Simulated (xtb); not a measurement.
xtb input (GFN1-xTB):

```bash
xtb mol.xyz --gfn 1 --sp --chrg 0 --uhf 1
```
mol.xyz:
```
8

Br     1.96536710    -0.44951670     0.27147361
C      0.10796317    -0.48377957     0.01489011
C     -0.71165819    -1.52659564    -0.09838396
C     -2.09895856    -1.33151028    -0.29001600
C     -2.42923854    -0.01223299    -0.33557565
Se    -0.93440720     1.10523296    -0.12902437
H     -2.81572294    -2.13358248    -0.38906951
H     -3.41092807     0.41345702    -0.47116520
```

End of the output:

```
         :::::::::::::::::::::::::::::::::::::::::::::::::::::
         ::                     SUMMARY                     ::
         :::::::::::::::::::::::::::::::::::::::::::::::::::::
         :: total energy             -16.627219473527 Eh    ::
         :: gradient norm              0.022472145786 Eh/a0 ::
         :: HOMO-LUMO gap              2.577677584189 eV    ::
         ::.................................................::
         :: SCC energy               -16.799302434537 Eh    ::
         :: -> electrostatic           0.004860923159 Eh    ::
         :: repulsion energy           0.176166092363 Eh    ::
         :: dispersion energy         -0.004083131353 Eh    ::
         :: halogen bond corr.         0.000000000000 Eh    ::
         :: add. restraining           0.000000000000 Eh    ::
         :: total charge              -0.000000000000 e     ::
         :::::::::::::::::::::::::::::::::::::::::::::::::::::

           -------------------------------------------------
          |                Property Printout                |
           -------------------------------------------------

    * Orbital Energies and Occupations

         #    Occupation            Energy/Eh            Energy/eV
      -------------------------------------------------------------
         1        2.0000           -0.9246749             -25.1617
       ...           ...                  ...                  ...
         4        2.0000           -0.6301748             -17.1479
         5        2.0000           -0.5982215             -16.2784
         6        2.0000           -0.5646587             -15.3651
         7        2.0000           -0.5480363             -14.9128
         8        2.0000           -0.5068966             -13.7934
         9        2.0000           -0.5049233             -13.7397
        10        2.0000           -0.4996287             -13.5956
        11        2.0000           -0.4777174             -12.9994
        12        2.0000           -0.4578892             -12.4598
        13        2.0000           -0.4343509             -11.8193
        14        2.0000           -0.4187585             -11.3950
        15        2.0000           -0.4029860             -10.9658
        16        1.0000           -0.3674174              -9.9979 (HOMO)
Note: The following floating-point exceptions are signalling: IEEE_DENORMAL
normal termination of xtb
        17                         -0.2726895              -7.4203 (LUMO)
        18                         -0.2394146              -6.5148
        19                         -0.2202236              -5.9926
        20                         -0.1918448              -5.2204
        21                         -0.1628811              -4.4322
        22                         -0.0987136              -2.6861
        23                         -0.0964839              -2.6255
        24                         -0.0948665              -2.5814
        25                         -0.0832341              -2.2649
        26                         -0.0769000              -2.0926
        27                         -0.0739210              -2.0115
       ...                                ...                  ...
        38                          0.6541883              17.8014
      -------------------------------------------------------------
                  HL-Gap            0.0947279 Eh            2.5777 eV
             Fermi-level           -0.3526276 Eh           -9.5955 eV

  Mulliken/CM5 charges         n(s)   n(p)   n(d)
     1Br   -0.06678 -0.04992   1.946  5.093  0.027
     2C     0.05483  0.03474   1.123  2.822  0.000
     3C    -0.08761 -0.09275   1.211  2.877  0.000
     4C    -0.03684 -0.08967   1.052  2.984  0.000
     5C    -0.05445 -0.11238   1.084  2.970  0.000
     6Se    0.11902  0.12686   1.952  3.957 -0.027
     7H     0.03622  0.09191   0.964  0.000  0.000
     8H     0.03562  0.09121   0.964  0.000  0.000

Wiberg/Mayer (AO) data.
largest (>0.10) Wiberg bond orders for each atom

 ---------------------------------------------------------------------------
     #   Z sym  total        # sym  WBO       # sym  WBO       # sym  WBO
 ---------------------------------------------------------------------------
     1  35 Br   1.196 --     2 C    1.038
     2   6 C    3.929 --     3 C    1.761     1 Br   1.038     6 Se   0.978
                             5 C    0.124
     3   6 C    3.337 --     2 C    1.761     4 C    1.262     6 Se   0.176
     4   6 C    3.991 --     5 C    1.665     3 C    1.262     7 H    0.965
     5   6 C    3.966 --     4 C    1.665     6 Se   1.124     8 H    0.980
                             2 C    0.124
     6  34 Se   2.391 --     5 C    1.124     2 C    0.978     3 C    0.176
     7   1 H    1.010 --     4 C    0.965
     8   1 H    1.000 --     5 C    0.980
 ---------------------------------------------------------------------------

Topologies differ in total number of bonds
Writing topology from bond orders to xtbtopo.mol

 dipole moment from electron density (au)
     X       Y       Z
  -0.5820   0.5575  -0.0804  total (Debye):    2.059

           -------------------------------------------------
          | TOTAL ENERGY              -16.627219473527 Eh   |
          | GRADIENT NORM               0.022472145786 Eh/α |
          | HOMO-LUMO GAP               2.577677584189 eV   |
           -------------------------------------------------

------------------------------------------------------------------------
------------------------------------------------------------------------
 total:
 SCF:
```
